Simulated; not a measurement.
Relaxation of CH$_{6}$B$_{2}$ClFSi (12 atoms, charge 0, multiplicity 1), to a largest force component of 0.015 eV/Å in at most 40 steps.

Level of theory: RKS PBE-D4/STO-3G.

```xyz
12
Properties=species:S:1:pos:R:3:forces:R:3
C 0.565 -1.724 0.170 -1.35 3.11 -0.78
B 0.130 -0.748 -1.072 1.04 -1.48 -0.08
Cl 0.172 -1.417 -2.801 -0.07 0.26 1.16
B -0.256 0.846 -0.841 -2.07 2.81 -3.76
F -0.669 1.649 -1.994 1.44 -2.44 3.46
Si -0.424 1.617 0.945 0.20 -0.14 0.83
H -0.326 -1.766 0.847 0.41 -0.33 -0.14
H 0.835 -2.672 -0.214 0.64 -1.99 -0.12
H 1.379 -1.223 0.749 -0.18 -0.41 -0.25
H 0.906 1.536 1.597 -0.61 0.11 -0.10
H -1.395 0.836 1.775 0.58 0.50 -0.47
H -0.840 3.011 0.874 -0.02 0.01 0.24
```

Question: Where does it end, and by what steps?

Answer: The run converged. Limits of this set-up: minimal basis. After 16 steps the energy has fallen by 0.786 eV; Cl3 moved furthest, 1.84 Å.

```
step  energy less start (eV)  largest force component (eV/Å)  accepted
   0                  0.0000                           3.764       yes
   1                 -0.2675                           3.006       yes
   2                 -0.6239                           0.595       yes
   3                 -0.6472                           0.260       yes
   4                 -0.6638                           0.288       yes
   5                 -0.6834                           0.429       yes
   6                 -0.6954                           0.560       yes
   7                 -0.7193                           0.366       yes
   8                 -0.7454                           0.274       yes
   9                 -0.7552                           0.610       yes
  10                 -0.7737                           0.277       yes
  11                 -0.7818                           0.190       yes
  12                 -0.7793                           0.316        no
  13                 -0.7846                           0.042       yes
  14                 -0.7859                           0.022       yes
  15                 -0.7861                           0.030       yes
  16                 -0.7862                           0.013       yes
```

```xyz
12
Properties=species:S:1:pos:R:3
C 0.900 -1.795 -0.073
B 0.025 -0.753 -0.875
Cl -1.376 -1.401 -1.816
B 0.138 0.913 -0.758
F 0.771 1.692 -1.629
Si -0.760 1.714 0.846
H 0.497 -1.873 0.960
H 0.876 -2.812 -0.505
H 1.954 -1.472 0.026
H 0.165 1.708 1.974
H -1.923 0.934 1.246
H -1.190 3.091 0.639
```

Time of the run: 57 s on 1 CPU thread of a shared host.
